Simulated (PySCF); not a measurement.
Isomers of C9H12, mass 120.094 u with the commonest isotopes. Computed with PySCF 2.14.0, PBE0-D3(BJ)/def2-SVP geometry optimisation, gas phase. One conformer each, none proved a minimum here; rigid rotors.

Problem. Order these by rotational constant B, smallest first.
A. `CC1=C[C@@]2(C=C1)C[C@H]2C`
B. `[CH2:1]=[C:2]([CH3:3])[C@@H:4]1[CH:5]=[CH:6][C@H:7]2[CH2:8][C@@H:9]12` with C1–C2–C4–C5 -122°
C. `[CH2:1]=[CH:2]/[C:3]([C:4]#[C:5][CH3:6])=[CH:7]\[CH2:8][CH3:9]` with C1–C2–C3–C4 0°, C3–C7–C8–C9 108°
D. `[CH3:1][CH2:2][CH2:3][c:4]1[cH:5][cH:6][cH:7][cH:8][cH:9]1` with C1–C2–C3–C4 -63°, C2–C3–C4–C5 100°
E. `[CH:1]#[C:2][C:3]1([CH:4]=[CH2:5])[CH2:6][CH2:7][CH2:8][CH2:9]1` with C2–C3–C4–C5 -2°, C2–C3–C6–C7 -160°, C3–C6–C7–C8 29°, C6–C7–C8–C9 -5°, C7–C8–C9–C3 -21°
F. `[CH2:1]=[CH:2][C:3]([CH:4]=[CH2:5])([CH:6]=[CH2:7])[CH:8]=[CH2:9]` with C1–C2–C3–C4 16°, C2–C3–C4–C5 -133°, C2–C3–C6–C7 -15°, C2–C3–C8–C9 -106°
G. `CC#C[C@]12CC[C@H](C1)C2`

Solution. C (808.5 MHz), G (893.9 MHz), D (1064 MHz), A (1144 MHz), B (1237 MHz), E (1363 MHz), F (1546 MHz).

Problem. Order these by rotational constant C, largest first.
A. `CC1=C[C@@]2(C=C1)C[C@H]2C`
B. `CC#C[C@]12CC[C@H](C1)C2`
C. `[CH2:1]=[CH:2][C:3]([CH:4]=[CH2:5])([CH:6]=[CH2:7])[CH:8]=[CH2:9]` with C1–C2–C3–C4 16°, C2–C3–C4–C5 -133°, C2–C3–C6–C7 -15°, C2–C3–C8–C9 -106°
D. `[CH2:1]=[C:2]([CH3:3])[C@@H:4]1[CH:5]=[CH:6][C@H:7]2[CH2:8][C@@H:9]12` with C1–C2–C4–C5 -122°
E. `[CH3:1][CH2:2][CH2:3][c:4]1[cH:5][cH:6][cH:7][cH:8][cH:9]1` with C1–C2–C3–C4 -63°, C2–C3–C4–C5 100°
F. `[CH:1]#[C:2][C:3]1([CH:4]=[CH2:5])[CH2:6][CH2:7][CH2:8][CH2:9]1` with C2–C3–C4–C5 -2°, C2–C3–C6–C7 -160°, C3–C6–C7–C8 29°, C6–C7–C8–C9 -5°, C7–C8–C9–C3 -21°
G. `[CH2:1]=[CH:2]/[C:3]([C:4]#[C:5][CH3:6])=[CH:7]\[CH2:8][CH3:9]` with C1–C2–C3–C4 0°, C3–C7–C8–C9 108°

Solution. C (1289 MHz), D (1159 MHz), F (1135 MHz), A (973.5 MHz), E (950.7 MHz), B (849.8 MHz), G (637.8 MHz).

Problem. Order these by out-of-plane moment Σ m c² = (Ia + Ib − Ic)/2, smallest first.
A. `[CH2:1]=[CH:2][C:3]([CH:4]=[CH2:5])([CH:6]=[CH2:7])[CH:8]=[CH2:9]` with C1–C2–C3–C4 16°, C2–C3–C4–C5 -133°, C2–C3–C6–C7 -15°, C2–C3–C8–C9 -106° (tetravinylmethane)
B. `CC1=C[C@@]2(C=C1)C[C@H]2C`
C. `[CH2:1]=[CH:2]/[C:3]([C:4]#[C:5][CH3:6])=[CH:7]\[CH2:8][CH3:9]` with C1–C2–C3–C4 0°, C3–C7–C8–C9 108°
D. `[CH:1]#[C:2][C:3]1([CH:4]=[CH2:5])[CH2:6][CH2:7][CH2:8][CH2:9]1` with C2–C3–C4–C5 -2°, C2–C3–C6–C7 -160°, C3–C6–C7–C8 29°, C6–C7–C8–C9 -5°, C7–C8–C9–C3 -21°
E. `[CH2:1]=[C:2]([CH3:3])[C@@H:4]1[CH:5]=[CH:6][C@H:7]2[CH2:8][C@@H:9]12` with C1–C2–C4–C5 -122°
F. `[CH3:1][CH2:2][CH2:3][c:4]1[cH:5][cH:6][cH:7][cH:8][cH:9]1` with C1–C2–C3–C4 -63°, C2–C3–C4–C5 100°
G. `CC#C[C@]12CC[C@H](C1)C2`

Solution. C (20.41 u·Å²), B (38.51 u·Å²), G (42.57 u·Å²), F (49.23 u·Å²), E (65.76 u·Å²), D (66.67 u·Å²), A (130.76 u·Å²).

```csv
SMILES,point group,Ia (u·Å²),Ib (u·Å²),Ic (u·Å²),κ,μa (D),μb (D),μc (D)
C=C(C)[C@@H]1C=C[C@H]2C[C@H]21,C1,159.05,408.62,436.15,-0.92,0.44,0.09,0.38
CC1=C[C@@]2(C=C1)C[C@H]2C,C1,154.56,441.58,519.13,-0.85,0.83,0.21,0.01
C=CC(C=C)(C=C)C=C,S4,326.74,326.85,392.07,1.00,0.00,0.00,0.00
CC#C[C@]12CC[C@H](C1)C2,–,114.46,565.37,594.69,-0.98,0.17,0.07,0.00
C#CC1(C=C)CCCC1,near Cs,207.86,370.80,445.31,-0.65,0.85,0.00,0.00
C=C/C(C#CC)=C\CC,C1,208.04,625.11,792.32,-0.81,0.01,0.46,0.05
CCCc1ccccc1,C1,154.92,475.11,531.57,-0.90,0.35,0.08,0.02
```

Timing: 7 timed runs behind this (PBE0-D3(BJ)/def2-SVP geometry optimisation; inputs of 21 atoms) took 72 s to 2.9 min of wall time each (median 2.3 min), on one thread of Arm Neoverse N1 (where recorded). Some hosts were shared with other jobs.
